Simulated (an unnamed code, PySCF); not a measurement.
Gas-phase reaction R1 → P1, each structure at its B3LYP-D3(BJ)/def2-TZVP stationary point, reached from a drawn start; harmonic modes at that level show minima.
R1, H8O2Sn2 (SMILES O.[SnH3][O][SnH3]) (charge 0, multiplicity 1, Z-matrix in Å and degrees):
```
O
Sn 1 1.9776
Sn 1 1.9923 2 130.11
H 3 1.7035 1 107.93 2 -101.04
H 3 1.7042 4 114.75 1 118.12
H 2 1.7064 1 104.17 3 173.48
H 2 1.7123 6 112.71 1 -116.05
H 2 1.7127 6 112.83 7 -127.37
H 3 1.7206 4 111.37 5 127.71
H 1 1.8273 2 131.47 6 19.13
O 10 0.9771 1 151.83 2 160.96
H 11 0.9620 10 105.59 1 109.30
```
P1, H8O2Sn2 (SMILES [OH][SnH3].[OH][SnH3]) (charge 0, multiplicity 1):
```xyz
12

Sn    -1.7429    -0.4617     0.9691
H     -2.8520    -1.6102     1.6159
H     -1.8709    -0.3840    -0.7257
H     -1.8760     1.0252     1.7879
O      0.0481    -1.2843     1.3631
H      0.0270    -1.9192     2.0849
Sn     1.5068     0.8556    -1.6547
H      1.1968     2.3815    -2.3502
H      0.6894    -0.4060    -2.4748
H      3.1798     0.5239    -1.5054
O      0.7376     1.0237     0.1676
H      0.9563     0.2556     0.7223
```

P less R. No zero-point or thermal terms; no spin–orbit coupling. One arrangement of each flexible species, with no search for the lowest. No counterpoise correction.

Frozen-core correlation throughout. In cc and def2 sets filled d and f shells under p-block atoms count as core.

The values were computed with the unnamed code; PySCF for the D3/D4 terms. All values are computed, each at the level named. Elements past Kr take the def2 small-core potentials, without spin–orbit coupling.

### Question
Estimate the reaction energy that BLYP-D4/def2-TZVPPD returns for this input.

### Answer
69 meV

### Question
Give the reaction energy at the level MP2/def2-QZVPPD.

### Answer
105 meV

### Question
What is the computed reaction energy (CAM-B3LYP-D4/def2-TZVPPD)?

### Answer
76 meV
